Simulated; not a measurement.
Minus the highest occupied eigenvalue as an estimate of the ionisation energy, Pa80+ to Pa90+. The LB94 potential has the -1/r tail that LDA and GGA lack but no energy functional. Calculated with a radial shooting solver on a logarithmic mesh with Libxc functionals: Dirac Kohn-Sham, LB94 model potential, spin-unpolarised, spherical densities, finite nucleus; open shells fill j = l - 1/2 first; Fermi nuclear charge, rms radius 5.6995 fm.

\begin{tabular}{lrrrrrr}
species & configuration & HOMO & -e(HOMO) (eV) & <r> (bohr) & IE, NIST (eV) & kind \\ \hline
Pa80+ & [Ne] 3s1 & 3s1/2 & 11883.1 & 0.138 & 11840 & theory \\
Pa81+ & [Ne] & 2p3/2 & 24644 & 0.0556 & 24660 & theory \\
Pa82+ & [He] 2s2 2p5 & 2p3/2 & 25071 & 0.0553 & 25080 & theory \\
Pa83+ & [He] 2s2 2p4 & 2p3/2 & 25501 & 0.0550 & 25540 & theory \\
Pa84+ & [He] 2s2 2p3 & 2p3/2 & 25933 & 0.0547 & 25970 & theory \\
Pa85+ & [He] 2s2 2p2 & 2p1/2 & 30295 & 0.0450 & 30230 & theory \\
Pa86+ & [He] 2s2 2p1 & 2p1/2 & 30821 & 0.0447 & 30800 & theory \\
Pa87+ & [He] 2s2 & 2s1/2 & 31602 & 0.0554 & 31520 & theory \\
Pa88+ & [He] 2s1 & 2s1/2 & 32020 & 0.0551 & 31972 & theory \\
Pa89+ & [He] & 1s1/2 & 126672 & 0.0138 & 126305 & theory \\
Pa90+ & 1s1 & 1s1/2 & 128331 & 0.0137 & 128507 & theory \\
\end{tabular}

Reference values: NIST Atomic Spectra Database (exp. = measured, semi-emp. = semi-empirical, theory = theoretical value adopted there). Spin polarisation and multiplet splitting are left out.

Beside tabulated values, note that spin-unpolarised runs miss the spin-polarisation part of the exchange energy of open shells.

Cost: 11 timed runs behind this needed 0.01 to 0.05 s of wall time each (median 0.03 s), on one thread (processor not recorded).
